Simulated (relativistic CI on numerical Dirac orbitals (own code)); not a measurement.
## What each ingredient does to the levels of Ds78+

Base calculation: Dirac-Coulomb-Breit CI, separate exchange-only KLI orbitals for each configuration, model QED, unscaled Slater integrals.

Configurations in the expansion (outside the closed core [Ar] 3d10): 4s2.4p2, 4s2.4p.4d, 4s.4p3, 4s2.4d2, 4s2.4p.4f, 4p4, 4s.4p2.4d, 4s2.4f2, 4s.4p2.4f, 4p2.4d2, 4s2.4d.4f, 4s.4p.4d2, 4p2.4f2, 4p3.4d, 4s.4p.4d.4f, 4p3.4f. Levels of other configurations are missing.

Variants: (1) valence Slater integrals scaled by 0.9. Shifts of the energy above 4s2.4p2 3P_0, in eV, for the lowest level and the first level of each name with at least 55 % of one term (blank where a level changes its place among those of its configuration and J or its character, or is not in the variant):

```
          Level     Base   Δ(1)
   4s2.4p2 3P_0     0.00   0.00
   4s2.4p2 3P_1   849.94  +0.99
   4s2.4p2 1D_2   856.80  +0.33
4s2.4p.4d 3F°_2  1136.44  +2.06
 4s2.4p.4f 3G_3  1612.04  +1.08
   4s2.4p2 3P_2  1713.50  +0.97
   4s2.4p2 1S_0  1729.12  -0.44
   4s.4p3 3D°_3  1912.22  +1.85
   4s.4p3 3P°_0  1920.60  +1.37
   4s.4p3 1D°_2  1937.46  -0.07
4s2.4p.4d 3P°_0  2020.38  -0.43
       4p4 3P_2  2140.31  +2.62
4s2.4p.4d 3F°_4  2153.14  +2.23
 4s.4p2.4d 5D_0  2177.04  +3.72
4s2.4p.4d 3D°_3  2183.49  -0.93
4s2.4p.4d 1P°_1  2189.81  -1.41
 4s.4p2.4d 3F_2  2210.95  +1.30
 4s.4p2.4d 3P_0  2250.64  -2.41
   4s2.4d2 3F_2  2321.12  -0.78
   4s2.4d2 3P_0  2338.31  -2.41
 4s.4p2.4d 3G_5  2347.97  +2.69
```

At this charge energies of transitions that change n are usually good to better than 1 %, and those within a shell (Δn = 0) to a few per cent.

Ionisation energy from the two ground configurations alone: base 7234.38 eV. The NIST ASD value (theoretical) is 7230 eV.

LS names give the leading component of a level, which can be under half, so a name can repeat, a term be missing and a line seem to break the LS rules.

Timing: of two timed runs behind this, the shorter took 1.5 s of wall time and the longer 1.6 s, on one thread (processor not recorded).
